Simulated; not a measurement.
Species: neutral hassium. Configuration: [Rn] 5f14 6d6 7s2 (the NIST ground configuration). All-electron calculation, scalar-relativistic Kohn-Sham, r2SCAN, spin-unpolarised, spherical densities, finite nucleus; meta-GGA in the generalised Kohn-Sham scheme; Fermi nuclear charge, rms radius 5.97 fm (estimated from 0.836 A^(1/3) + 0.57 fm); hard spherical wall at 1.5 bohr. Program: a radial shooting solver on a logarithmic mesh with Libxc functionals.

Unscreened Slater integrals over Kohn-Sham orbitals (cm^-1). Empty in this configuration: 6f.

| integral | value |
|---|---|
| F0(7s,7s) | 214330 |
| F0(7s,6d) | 210350 |
| G2(7s,6d) | 38547 |
| F0(7s,6p) | 208980 |
| G1(7s,6p) | 27825 |
| F0(7s,5f) | 231160 |
| G3(7s,5f) | 31322 |
| F0(7s,6f) | 217610 |
| G3(7s,6f) | 44750 |
| F0(6d,6d) | 209070 |
| F2(6d,6d) | 109150 |
| F4(6d,6d) | 78076 |
| F0(6d,6p) | 208040 |
| F2(6d,6p) | 111740 |
| G1(6d,6p) | 133060 |
| G3(6d,6p) | 88150 |
| F0(6d,5f) | 226210 |
| F2(6d,5f) | 105530 |
| F4(6d,5f) | 66047 |
| G1(6d,5f) | 39647 |
| G3(6d,5f) | 42504 |
| G5(6d,5f) | 37442 |
| F0(6d,6f) | 214850 |
| F2(6d,6f) | 104330 |
| F4(6d,6f) | 72281 |
| G1(6d,6f) | 126620 |
| G3(6d,6f) | 80191 |
| G5(6d,6f) | 60934 |
| F0(6p,6p) | 207950 |
| F2(6p,6p) | 117100 |
| F0(6p,5f) | 224950 |
| F2(6p,5f) | 109700 |
| G2(6p,5f) | 56112 |
| G4(6p,5f) | 48336 |
| F0(6p,6f) | 212640 |
| F2(6p,6f) | 104300 |
| G2(6p,6f) | 80600 |
| G4(6p,6f) | 59400 |
| F0(5f,5f) | 256910 |
| F2(5f,5f) | 137190 |
| F4(5f,5f) | 93015 |
| F6(5f,5f) | 69605 |
| F0(5f,6f) | 235690 |
| F2(5f,6f) | 107060 |
| F4(5f,6f) | 66410 |
| F6(5f,6f) | 47307 |
| G0(5f,6f) | 28972 |
| G2(5f,6f) | 42770 |
| G4(5f,6f) | 39418 |
| G6(5f,6f) | 34091 |
| F0(6f,6f) | 223320 |
| F2(6f,6f) | 104700 |
| F4(6f,6f) | 71897 |
| F6(6f,6f) | 56213 |

Derived for the open shells (J is the average intra-shell exchange parameter used in DFT+U). 6d: Racah B = F2/49 - 5 F4/441 = 1342 cm^-1, C = 35 F4/441 = 6197 cm^-1, C/B = 4.62, F4/F2 = 0.715, J = (F2 + F4)/14 = 13370 cm^-1.

Run time: the calculation behind this took 0.17 s of wall time on one thread (processor not recorded).
